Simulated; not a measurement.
Reaction (formal exchange of groups at a Ga–N bond): `[CH3][GaH][NH2]` + `CF` → `[CH3][GaH][CH2]F` + NH₃

Computed with an electronic-structure code on PBE0-D4/def2-TZVP structures; ΔE is electronic, products minus reactants. CCSD(T)/CBS adds triple-zeta CCSD(T) − MP2 to the extrapolated MP2 energy (def2 sets, frozen cores). This one scheme is used for every species. DFT in def2-TZVPP. For Ga outer-core shells are correlated without core-valence functions, which leaves a few kJ/mol of doubt a bond. Scalar relativity is left out up to krypton. Each species was taken in one conformer, which may not be the lowest.

| level | ΔE (kcal/mol) |
| --- | --- |
| PBE-D4 | 17.3 |
| r2SCAN-D4 | 18.9 |
| CCSD/def2-TZVPP | 19.7 |
| MP2/def2-QZVPP | 20.4 |

Q: What does CCSD(T)/CBS give? (Best estimate.)

A: the program gave: +19.6 kcal/mol. The listed levels differ from it by -2.3, -0.7, 0.1, 0.8 kcal/mol.

Largest T1 diagnostic among the species: 0.013.

From PBE to PBE0 (25 % exact exchange), in def2-TZVPP and without D4, ΔE moves by +0.7 kcal/mol. In def2-TZVPP, CCSD(T) changes the Hartree–Fock value by −1.8 kcal/mol (the triples alone add −0.1 kcal/mol) and MP2 changes it by −1.0 kcal/mol.

CCSD(T)/CBS has its own doubt, a few kJ/mol and more with outer-core shells, so smaller differences from it don't rank the levels.

Wall times of runs on species here (4 to 10 atoms): PBE0-D4/def2-TZVPP single point (4 runs), 0.46 to 3.4 s each; MP2/def2-QZVPP single point (2 runs), 11 to 24 s each. They ran on 2 to 4 threads of AMD EPYC 7R13 or Intel Xeon 6975P-C (where recorded). Some hosts were shared with other jobs. The program was a development build.
